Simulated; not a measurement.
Values are calculated unless marked as measured or tabulated.
Task: These are the eigenvalues of the occupied orbitals of an atom or ion with whole-number occupations (eV). Code: a radial shooting solver on a logarithmic mesh with Libxc functionals. Model: Dirac Kohn-Sham, exchange-only PBE, spin-unpolarised, spherical densities, finite nucleus; Fermi nuclear charge, rms radius of each element as measured or else 0.836 A^(1/3) + 0.57 fm.

1s1/2: -146591.4
2s1/2: -29066.95
2p1/2: -28194.12
2p3/2: -22035.47
3s1/2: -8150.225
3p1/2: -7741.053
3p3/2: -6285.103
3d3/2: -5642.329
3d5/2: -5364.558
4s1/2: -2758.979
4p1/2: -2567.080
4p3/2: -2165.040
4d3/2: -1862.545
4d5/2: -1790.955
4f5/2: -1393.932
4f7/2: -1373.578
5s1/2: -1199.494
5p1/2: -1116.083
5p3/2: -994.4499
5d3/2: -866.3307

Which element is it, and in what charge state? The configuration may be excited. Open shells, if any, fill j = l - 1/2 first.

Result: Z = 101, mendelevium, charge +29: Md29+ in [Xe] 4f14 5d4. The list shows which subshells hold electrons but not how many an open one holds; the 1s level, -5387.1 hartree, gives Z - s = 103.8 by -(Z - s)^2/2, which with screening and relativity narrows Z to a few neighbours, and the depths of the outer levels then fix element, charge and occupations together.

Run time: the run behind this took 0.19 s of wall time on one thread (processor not recorded).
